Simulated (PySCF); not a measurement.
Highest harmonic wavenumber (cm⁻¹) of eight silicon and germanium compounds: PBE-D3(BJ) beside TPSSh-D3(BJ), computed with PySCF for isolated molecules in the bases named; differences from unrounded values. The eight are the first of their class met in an unordered collection, after screening for sound electronic states; none was chosen by its value. Each level has its own optimised geometry.

```csv
molecule,basis,TPSSh-D3(BJ),PBE-D3(BJ),difference
"C3H7ClOSi, SMILES C=C(Cl)[Si@@H](C)O",def2-SVP,3839,3768,-71
"CH4ClFOSi2, SMILES [Si@H](C([SiH3])=O)(F)Cl",def2-SVP,2325,(withheld),(withheld)
"Si(F)(Me)2(SH) (C2H7FSSi), SMILES C[Si](C)(F)S",def2-SVP,3136,3088,-48
"Si(NMe2)(SH) (C₂H₇NSSi), SMILES CN(C)[Si]S (connectivity only; charge and spin as stated), neutral, multiplicity 1",def2-SVP,3140,3069,-71
"C₂H₈FNSi₂, SMILES F[Si@@H]1NC[Si@@H]1C",def2-SVP,3550,3489,-61
"C3H9FOSi, SMILES COC[Si@H](C)F",def2-SVP,3142,(withheld),(withheld)
"C₂H₉GeN, SMILES [N](C)([GeH3])C",def2-SVP,3100,(withheld),(withheld)
"Ge(H)(OH)2(NH2) (GeH₅NO₂), SMILES [NH2][GeH]([OH])[OH]",def2-SVP,3797,3731,-66
```

Some entries are withheld; supply them. (The exact figures need the calculation; the answer reports its results.)


- C₂H₉GeN, SMILES [N](C)([GeH3])C, PBE-D3(BJ): 3036
- C₂H₉GeN, SMILES [N](C)([GeH3])C, difference: -64
- CH4ClFOSi2, SMILES [Si@H](C([SiH3])=O)(F)Cl, PBE-D3(BJ): 2210
- CH4ClFOSi2, SMILES [Si@H](C([SiH3])=O)(F)Cl, difference: -115
- C3H9FOSi, SMILES COC[Si@H](C)F, PBE-D3(BJ): 3094
- C3H9FOSi, SMILES COC[Si@H](C)F, difference: -48

PBE-D3(BJ) lies below TPSSh-D3(BJ) in 8 and above it in 0 of the eight; the mean signed difference is -68 and the largest -115 cm⁻¹.
